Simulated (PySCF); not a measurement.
## Computed spin Hamiltonian

Species: C4H7FNSi (doublet state).
SMILES with atom numbers: `[NH2:1][Si@@H:2]1[CH:3]=[C:4]([F:5])[CH:6][CH2:7]1` (hydrogens: H8, H9 on N1; H10 on Si2; H11 on C3; H12 on C6; H13, H14 on C7)

Structure used (GFN2-xTB), in Å, numbered top down from 1:
```xyz
14
C4H7FNSi angstrom
N      2.271   -0.053    0.609
Si     0.948   -0.039   -0.500
C     -0.282    1.368   -0.528
C     -1.517    0.876   -0.156
F     -2.602    1.687   -0.107
C     -1.647   -0.451    0.168
C     -0.401   -1.254    0.110
H      2.088    0.022    1.598
H      3.099    0.470    0.376
H      1.532   -0.359   -1.802
H     -0.165    2.406   -0.786
H     -2.594   -0.883    0.450
H     -0.182   -1.675    1.094
H     -0.546   -2.113   -0.547
```

The hyperfine couplings belong to this conformer and change with its torsions.

Method: PySCF, UKS B3LYP, pcH-1 on C F H N Si, non-relativistic, mean-field spin-orbit, GIAO. The structure is a single GFN2-xTB conformer in the gas phase; no vibrational or solvent corrections. The geometry wasn't refined by DFT: couplings that depend on bond lengths, twists or pyramidal angles can differ widely from those at the functional's own minimum. No stability test was run, so a lower SCF solution isn't excluded.

```json
{"g1, g2, g3": "2.00214, 2.00246, 2.00269", "g_iso": "2.00243", "Form of g": "rhombic: the two nearest values differ by 41 % of g3 − g1", "⟨S²⟩": "0.7718 (exact 0.7500)", "α and β electrons": "31, 30", "Total energy": "-600.74040 Eh", "Basis functions": "255"}
```

Isotropic coupling and dipolar principal values T1 to T3, in mT (MHz turned into mT with g_iso):

```json
{"atom": "N1", "isotope": "14N", "a_iso": "0.16", "of which spin–orbit": "0.00", "T1": "-0.03", "T2": "-0.03", "T3": "0.06", "Mulliken spin population": "0.01"}
{"atom": "Si2", "isotope": "29Si", "a_iso": "0.83", "of which spin–orbit": "0.00", "T1": "-0.08", "T2": "-0.01", "T3": "0.10", "Mulliken spin population": "0.00"}
{"atom": "C3", "isotope": "13C", "a_iso": "1.66", "of which spin–orbit": "0.00", "T1": "-1.62", "T2": "-1.58", "T3": "3.20", "Mulliken spin population": "0.61"}
{"atom": "C4", "isotope": "13C", "a_iso": "-1.82", "of which spin–orbit": "0.00", "T1": "-0.95", "T2": "0.41", "T3": "0.53", "Mulliken spin population": "-0.21"}
{"atom": "F5", "isotope": "19F", "a_iso": "-1.09", "of which spin–orbit": "0.00", "T1": "-2.36", "T2": "0.87", "T3": "1.50", "Mulliken spin population": "-0.01"}
{"atom": "C6", "isotope": "13C", "a_iso": "1.96", "of which spin–orbit": "0.00", "T1": "-1.89", "T2": "-1.84", "T3": "3.74", "Mulliken spin population": "0.65"}
{"atom": "C7", "isotope": "13C", "a_iso": "-0.67", "of which spin–orbit": "0.00", "T1": "-0.05", "T2": "0.02", "T3": "0.03", "Mulliken spin population": "-0.05"}
{"atom": "H8", "isotope": "1H", "a_iso": "-0.04", "of which spin–orbit": "0.00", "T1": "-0.07", "T2": "-0.03", "T3": "0.10", "Mulliken spin population": "0.00"}
{"atom": "H9", "isotope": "1H", "a_iso": "-0.02", "of which spin–orbit": "0.00", "T1": "-0.06", "T2": "-0.04", "T3": "0.10", "Mulliken spin population": "0.00"}
{"atom": "H10", "isotope": "1H", "a_iso": "0.88", "of which spin–orbit": "0.00", "T1": "-0.07", "T2": "-0.05", "T3": "0.12", "Mulliken spin population": "0.01"}
{"atom": "H11", "isotope": "1H", "a_iso": "-1.29", "of which spin–orbit": "0.00", "T1": "-0.81", "T2": "-0.01", "T3": "0.81", "Mulliken spin population": "-0.03"}
{"atom": "H12", "isotope": "1H", "a_iso": "-1.51", "of which spin–orbit": "0.00", "T1": "-0.91", "T2": "-0.02", "T3": "0.93", "Mulliken spin population": "-0.03"}
{"atom": "H13", "isotope": "1H", "a_iso": "2.07", "of which spin–orbit": "0.00", "T1": "-0.13", "T2": "-0.08", "T3": "0.22", "Mulliken spin population": "0.02"}
{"atom": "H14", "isotope": "1H", "a_iso": "1.84", "of which spin–orbit": "0.00", "T1": "-0.14", "T2": "-0.07", "T3": "0.22", "Mulliken spin population": "0.02"}
```

Largest spin populations (Mulliken): C6 (+0.65), C3 (+0.61) and C4 (-0.21). The positive populations add up to 1.33 and the negative ones to -0.33, together 2S = 1. The angles at C6 add up to 360.0°, so it is planar; its axial dipolar tensor and the negative coupling of its proton fit spin in a p orbital normal to that plane.

Under fast tumbling the dipolar parts average out, and these isotropic splittings remain (the largest six): 1 × 1H (H13, I = 1/2, 2 lines) with 2.07 mT, 1 × 1H (H14, I = 1/2, 2 lines) with 1.84 mT, 1 × 1H (H12, I = 1/2, 2 lines) with 1.51 mT, 1 × 1H (H11, I = 1/2, 2 lines) with 1.29 mT, 1 × 19F (F5, I = 1/2, 2 lines) with 1.09 mT and 1 × 1H (H10, I = 1/2, 2 lines) with 0.88 mT.

The 13C coupling of C6 (55.0 MHz) shows only in satellite lines or after enrichment, since that isotope makes up about 1.07 % of natural carbon.

The 29Si coupling of Si2 (23.2 MHz) shows only in satellite lines or after enrichment, since that isotope makes up about 4.7 % of natural silicon.

The spin density at the nucleus, in bohr⁻³, is negative for C4 (-0.0455), Si2 (-0.0261) and C7 (-0.0167), for instance. A restricted open-shell determinant has no negative spin density anywhere; here it arises because α and β orbitals differ (spin polarisation).

Run time: the PySCF run behind this (14 atoms in its input) needed 69 s of wall time on one thread of Arm Neoverse V2, with a peak memory of 0.93 GiB. The host was shared, so the time is rough.
